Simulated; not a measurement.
Values are calculated unless marked as measured or tabulated.
All-electron atom: Rn2+ in [Hg] 6p2 7s2 (not the ground configuration).

Level of theory: Dirac Kohn-Sham, revPBE, spin-unpolarised, spherical densities, point nucleus; open shells fill j = l - 1/2 first (a radial shooting solver on a logarithmic mesh with Libxc functionals).

Energy parts (eV):
| part | energy |
|---|---|
| total | -642726.23 |
| kinetic | 763041.17 |
| electron-nucleus | -1636706.89 |
| Hartree | 242474.25 |
| exchange-correlation | -11534.76 |

Orbitals (lengths in bohr, moments of r in powers of bohr; r(90%) holds 90 % of the orbital's charge):
[
 {"orbital": "1s1/2", "occ.": "2", "eigenvalue (eV)": "-98485.41", "<r>": "0.01503", "r(90%)": "0.0277"},
 {"orbital": "2s1/2", "occ.": "2", "eigenvalue (eV)": "-17938.11", "<r>": "0.06249", "r(90%)": "0.0984"},
 {"orbital": "2p1/2", "occ.": "2", "eigenvalue (eV)": "-17254.04", "<r>": "0.05102", "r(90%)": "0.0857"},
 {"orbital": "2p3/2", "occ.": "4", "eigenvalue (eV)": "-14502.43", "<r>": "0.06045", "r(90%)": "0.0982"},
 {"orbital": "3s1/2", "occ.": "2", "eigenvalue (eV)": "-4419.153", "<r>": "0.1625", "r(90%)": "0.240"},
 {"orbital": "3p1/2", "occ.": "2", "eigenvalue (eV)": "-4110.120", "<r>": "0.1532", "r(90%)": "0.231"},
 {"orbital": "3p3/2", "occ.": "4", "eigenvalue (eV)": "-3487.722", "<r>": "0.1703", "r(90%)": "0.255"},
 {"orbital": "3d3/2", "occ.": "4", "eigenvalue (eV)": "-2988.596", "<r>": "0.1475", "r(90%)": "0.229"},
 {"orbital": "3d5/2", "occ.": "6", "eigenvalue (eV)": "-2858.355", "<r>": "0.1526", "r(90%)": "0.236"},
 {"orbital": "4s1/2", "occ.": "2", "eigenvalue (eV)": "-1074.276", "<r>": "0.3564", "r(90%)": "0.511"},
 {"orbital": "4p1/2", "occ.": "2", "eigenvalue (eV)": "-938.2746", "<r>": "0.3563", "r(90%)": "0.517"},
 {"orbital": "4p3/2", "occ.": "4", "eigenvalue (eV)": "-781.8403", "<r>": "0.3915", "r(90%)": "0.566"},
 {"orbital": "4d3/2", "occ.": "4", "eigenvalue (eV)": "-562.4890", "<r>": "0.3923", "r(90%)": "0.583"},
 {"orbital": "4d5/2", "occ.": "6", "eigenvalue (eV)": "-533.3558", "<r>": "0.4033", "r(90%)": "0.599"},
 {"orbital": "4f5/2", "occ.": "6", "eigenvalue (eV)": "-247.0658", "<r>": "0.4043", "r(90%)": "0.635"},
 {"orbital": "4f7/2", "occ.": "8", "eigenvalue (eV)": "-240.0237", "<r>": "0.4101", "r(90%)": "0.643"},
 {"orbital": "5s1/2", "occ.": "2", "eigenvalue (eV)": "-228.0315", "<r>": "0.7694", "r(90%)": "1.09"},
 {"orbital": "5p1/2", "occ.": "2", "eigenvalue (eV)": "-178.8319", "<r>": "0.8113", "r(90%)": "1.16"},
 {"orbital": "5p3/2", "occ.": "4", "eigenvalue (eV)": "-146.1364", "<r>": "0.8949", "r(90%)": "1.28"},
 {"orbital": "5d3/2", "occ.": "4", "eigenvalue (eV)": "-75.6805", "<r>": "1.051", "r(90%)": "1.55"},
 {"orbital": "5d5/2", "occ.": "6", "eigenvalue (eV)": "-71.2182", "<r>": "1.084", "r(90%)": "1.60"},
 {"orbital": "6s1/2", "occ.": "2", "eigenvalue (eV)": "-46.3451", "<r>": "1.765", "r(90%)": "2.51"},
 {"orbital": "6p1/2", "occ.": "2", "eigenvalue (eV)": "-33.4702", "<r>": "2.002", "r(90%)": "2.88"},
 {"orbital": "6p3/2", "occ.": "0", "eigenvalue (eV)": "-28.5228", "<r>": "2.226", "r(90%)": "3.21"},
 {"orbital": "7s1/2", "occ.": "2", "eigenvalue (eV)": "-14.5803", "<r>": "3.946", "r(90%)": "5.51"}
]

The highest occupied level is 7s1/2 at -14.580 eV. The configuration is held as typed, so some empty levels lie below it. The density falls to 0.001 e/bohr^3 at r = 5.18 bohr.

The calculation behind this took 0.26 s (wall time) on one thread (processor not recorded).
